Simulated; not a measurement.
Consider the cleavage of the Si–Si bond: `O[SiH](I)[SiH2]F` + `BC(=C)S` → `BC(=C)S[SiH2]F` + `O[SiH2]I`.

Calculated with an electronic-structure code (gas phase, PBE0-D4/def2-TZVP geometries, no zero-point term in ΔE). CCSD(T)/CBS is the MP2 limit (def2-TZVPP, def2-QZVPP) plus CCSD(T) − MP2 in def2-TZVPP, frozen cores. Elements past krypton have def2 core potentials. For I outer-core shells are correlated without core-valence functions, which leaves a few kJ/mol of doubt a bond. One conformer a species, not always the lowest.

| level | ΔE (kJ/mol) |
| --- | --- |
| HF/def2-TZVPP | -74.0 |
| MP2/def2-QZVPP | -81.2 |

Q: What does CCSD(T)/CBS give? (Best estimate.)

A: Computed: -72.2 kJ/mol. The listed levels differ from it by -1.8, -9.0 kJ/mol.

Largest T1 diagnostic among the species: 0.012.

From PBE to PBE0 (25 % exact exchange), in def2-TZVPP and without D4, ΔE moves by −4.8 kJ/mol.

CCSD(T)/CBS has its own doubt, a few kJ/mol and more with outer-core shells, so smaller differences from it don't rank the levels.

Wall times of runs on species here (6 to 12 atoms): PBE0-D4/def2-TZVPP single point (4 runs), 2.4 to 14 s each; CCSD(T)/def2-TZVPP single point (4 runs), 49 s to 5.2 min each. They ran on 2 to 4 threads of various AMD EPYC, Arm Neoverse and Intel Xeon processors. The hosts were shared, and the program was a development build.
